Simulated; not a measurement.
Reactions of CH6B2O (`BB(C)O`).

Program: an electronic-structure code. Geometries: PBE0-D4/def2-TZVP. ΔE: electronic, gas phase. CCSD(T)/CBS is the MP2 limit (def2-TZVPP, def2-QZVPP) plus CCSD(T) − MP2 in def2-TZVPP, frozen cores. This one scheme is used for every species. Functionals use def2-TZVPP. For Se outer-core shells are correlated without core-valence functions, which leaves a few kJ/mol of doubt a bond. Scalar relativity is left out up to krypton. Each species was taken in one conformer, which may not be the lowest.

```csv
reaction,CCSD(T)/CBS(def2) (kJ/mol)
`BB(C)O` + H–F → `CB(O)F` + BH₃,-176
`BB(C)O` + HCl → `BB(C)Cl` + H₂O,23
`BB(C)O` + `F[SiH2]N[SiH3]` → `BN([SiH3])[SiH2]F` + `CBO`,?
`BB(C)O` + H₂Se → `CB(O)[SeH]` + BH₃,-91
`BB(C)O` + NH₃ → `BB(N)O` + CH₄,-108
`BB(C)O` + `BCl` → `BB(C)BCl` + H₂O,?
`BB(C)O` + `N#CCCO` → `COCCC#N` + `BBO`,91
```

Q: Fill in the missing values. (Estimate.)

A: the program gave: `BB(C)O` + `F[SiH2]N[SiH3]` → `BN([SiH3])[SiH2]F` + `CBO`: -151.4 kJ/mol; `BB(C)O` + `BCl` → `BB(C)BCl` + H₂O: +120.4 kJ/mol.

Largest T1 diagnostic: 0.014, for `BB(C)BCl`.

Wall-clock times of runs on species here: PBE0-D4/def2-TZVP vibrational analysis (18 runs), 0.8 s to 2.4 min each. They ran on 2 to 4 threads of various AMD EPYC, Arm Neoverse and Intel Xeon processors (where recorded), plus one NVIDIA H100 GPU for one of the runs. Some shared hosts and GPUs; development build.
